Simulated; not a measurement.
Species: Ds. Configuration: [Rn] 5f14 6d7 7s1 7d2 (a chosen configuration; the ground configuration is not known).

Calculated with a radial shooting solver on a logarithmic mesh with Libxc functionals: scalar-relativistic Kohn-Sham, exchange-only B88, spin-polarised, spherical densities, finite nucleus; open shells are filled with parallel spins first (spin-orbit coupling, left out, can overturn this in heavy ions); Fermi nuclear charge, rms radius 6.05 fm (estimated from 0.836 A^(1/3) + 0.57 fm).

Energy parts (eV):
| part | energy |
|---|---|
| total | -1215507.80 |
| kinetic | 1583913.69 |
| electron-nucleus | -3216119.11 |
| Hartree | 434498.67 |
| exchange | -17801.04 |

Orbitals (lengths in bohr, moments of r in powers of bohr; <r^-3> diverges for s and p1/2; r(max) is where P^2 peaks; r(90%) holds 90 % of the orbital's charge):
\begin{tabular}{lrrrrrr}
orbital & occ. & eigenvalue (eV) & r(90%) & <r^-3> & r(max) & <1/r> \\ \hline
1s up & 1 & -182943.5 & 0.0193 & - & 0.005536 & 178.5 \\
1s down & 1 & -182943.5 & 0.0193 & - & 0.005536 & 178.5 \\
2s up & 1 & -36913.40 & 0.0674 & - & 0.03555 & 42.17 \\
2s down & 1 & -36913.29 & 0.0674 & - & 0.03555 & 42.17 \\
2p up & 3 & -28103.34 & 0.0700 & 106400 & 0.03264 & 30.61 \\
2p down & 3 & -28103.23 & 0.0700 & 106400 & 0.03264 & 30.61 \\
3s up & 1 & -9844.973 & 0.164 & - & 0.1026 & 15.10 \\
3s down & 1 & -9844.926 & 0.164 & - & 0.1026 & 15.10 \\
3p up & 3 & -7487.866 & 0.180 & 27780 & 0.1106 & 11.97 \\
3p down & 3 & -7487.819 & 0.180 & 27780 & 0.1106 & 11.97 \\
3d up & 5 & -5998.612 & 0.171 & 2505 & 0.09150 & 10.80 \\
3d down & 5 & -5998.533 & 0.171 & 2505 & 0.09150 & 10.80 \\
4s up & 1 & -2784.366 & 0.339 & - & 0.2274 & 6.607 \\
4s down & 1 & -2784.267 & 0.339 & - & 0.2274 & 6.607 \\
4p up & 3 & -2021.055 & 0.381 & 7995 & 0.2531 & 5.424 \\
4p down & 3 & -2020.963 & 0.381 & 7995 & 0.2531 & 5.424 \\
4d up & 5 & -1454.144 & 0.402 & 678.1 & 0.2558 & 4.858 \\
4d down & 5 & -1454.036 & 0.402 & 678.2 & 0.2558 & 4.858 \\
4f up & 7 & -919.6178 & 0.396 & 159.0 & 0.2159 & 4.503 \\
4f down & 7 & -919.5152 & 0.396 & 159.0 & 0.2159 & 4.503 \\
5s up & 1 & -711.9097 & 0.660 & - & 0.4545 & 3.121 \\
5s down & 1 & -711.6811 & 0.660 & - & 0.4545 & 3.121 \\
5p up & 3 & -459.3656 & 0.767 & 2248 & 0.5185 & 2.568 \\
5p down & 3 & -459.1576 & 0.767 & 2247 & 0.5186 & 2.568 \\
5d up & 5 & -255.0583 & 0.885 & 166.8 & 0.5714 & 2.186 \\
5d down & 5 & -254.8384 & 0.884 & 166.8 & 0.5714 & 2.187 \\
5f up & 7 & -67.9749 & 1.14 & 27.19 & 0.6397 & 1.728 \\
5f down & 7 & -67.5283 & 1.14 & 27.36 & 0.6394 & 1.733 \\
6s up & 1 & -130.6494 & 1.37 & - & 0.9114 & 1.394 \\
6s down & 1 & -129.7109 & 1.37 & - & 0.9097 & 1.401 \\
6p up & 3 & -65.3685 & 1.75 & 420.4 & 1.110 & 1.068 \\
6p down & 3 & -63.5616 & 1.73 & 431.1 & 1.104 & 1.079 \\
6d up & 5 & -17.2279 & 2.65 & 17.37 & 1.468 & 0.7231 \\
6d down & 2 & -14.4826 & 2.65 & 17.96 & 1.451 & 0.7297 \\
7s up & 1 & -17.4773 & 3.40 & - & 2.108 & 0.5352 \\
7s down & 0 & -14.6375 & 3.47 & - & 2.115 & 0.5270 \\
7p up & 0 & -6.7561 & 5.12 & 42.99 & 2.918 & 0.3630 \\
7p down & 0 & -4.5166 & 5.17 & 38.69 & 2.993 & 0.3530 \\
7d up & 2 & -1.1273 & 10.7 & 0.6470 & 6.127 & 0.1696 \\
\end{tabular}

The highest occupied level is 7d up at -1.127 eV. The configuration is held as typed, so some empty levels lie below it. The spin density at the nucleus is 1524 e/bohr^3 (1s 4, 2s -7, 3s 4, 4s 5, 5s 1, 6s -131, 7s 1648). Spin moment in Bohr magnetons: 6. The electron density at the nucleus is 3.364e+07 e/bohr^3 (large components only). Summed over all electrons, <r^2> = 179.8 bohr^2, which gives a Langevin (diamagnetic) susceptibility term of -142 x 10^-6 cm^3/mol. The density falls to 0.001 e/bohr^3 at r = 5.01 bohr.

The run behind this needed 0.41 s on one thread (processor not recorded).
